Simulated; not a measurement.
Consider the redistribution: `[Cl][GeH]1[CH2][O]1` + `C=N[SiH2][SiH2]O` → `C=[N][GeH]1[CH2][O]1` + `O[SiH2][SiH2]Cl`.

Calculated with an electronic-structure code (gas phase, PBE0-D4/def2-TZVP geometries, no zero-point term in ΔE). CCSD(T)/CBS is the MP2 limit (def2-TZVPP, def2-QZVPP) plus CCSD(T) − MP2 in def2-TZVPP, frozen cores. DFT in def2-TZVPP. For Ge outer-core shells are correlated without core-valence functions, which leaves a few kJ/mol of doubt a bond. Scalar relativity is left out up to krypton. Each species was taken in one conformer, which may not be the lowest.

```csv
level,ΔE (kJ/mol),difference from CCSD(T)/CBS
PBE-D4,5.7,5.4
PBE0-D4,5.6,5.3
B2PLYP,5.4,5.1
PBE,5.9,5.6
r2SCAN,5.9,5.6
MP2/def2-TZVPP,2.0,1.7
SCS-MP2/def2-QZVPP,1.7,1.4
HF/CBS(def2),6.6,6.3
MP2/CBS(def2),-0.3,-0.6
CCSD/CBS(def2),0.5,0.2
CCSD(T)/CBS,0.3,0
```

Largest T1 diagnostic among the species: 0.015.

In def2-TZVPP, CCSD(T) changes the Hartree–Fock value by −3.5 kJ/mol (the triples alone add −0.2 kJ/mol) and MP2 changes it by −4.2 kJ/mol.

CCSD(T)/CBS has its own doubt, a few kJ/mol and more with outer-core shells, so smaller differences from it don't rank the levels.

Wall times of runs on species here (7 to 12 atoms): PBE-D4/def2-TZVPP single point (4 runs), 1.2 to 2.9 s each; PBE0-D4/def2-TZVP vibrational analysis (3 runs), 51 s to 3 min each. They ran on 2 to 4 threads of various AMD EPYC, Arm Neoverse and Intel Xeon processors (where recorded). Some hosts were shared, and the program was a development build.
